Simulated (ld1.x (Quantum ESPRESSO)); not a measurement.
## Si: PAW pseudisation with PW91, fully relativistic reference atom.

```json
{
 "Element": "silicon",
 "Generator": "ld1.x (Quantum ESPRESSO) 7.5",
 "Type": "PAW",
 "Functional": "PW91",
 "Relativity": "fully relativistic",
 "Frozen core": "[He]",
 "Valence charge": "12",
 "Reference configuration": "2s2 2p6 3s2 3p0 (charge +2)",
 "Partial waves": "2s (bound): rcut 0.80, rcutus 0.85 bohr; 3s (bound): rcut 0.80, rcutus 0.85 bohr; 2p (bound): rcut 0.75, rcutus 0.85 bohr; 3p (bound, empty): rcut 0.75, rcutus 0.85 bohr",
 "Local potential": "all-electron potential smoothed inside 0.75 bohr (lloc = -1)",
 "Core correction": "Bessel-smoothed model core inside 0.55 bohr",
 "Augmentation charge": "PSQ, radius 0.80 bohr"
}
```

Open shells are filled in proportion to 2j + 1 (rel_dist='average').

Tests: 2s2 2p6 3s2 3p2; 2s2 2p6 3s2 3p1; 2s2 2p6 3s1 3p0; 2s2 2p6 3s0 3p0; 2s2 2p6 3s2 3p1.5; 2s2 2p6 3s0 3p4; 2s2 2p6 3s1 3p3. Which has the largest error in its energy relative to the reference configuration, and how large is it?

2s2 2p6 3s0 3p0, with +4.3 meV (all-electron minus pseudo) on +79.26 eV.

The ghost test of this file was not conclusive.

Timing: the run behind this took 1.4 s (wall time) on one thread (processor not recorded).
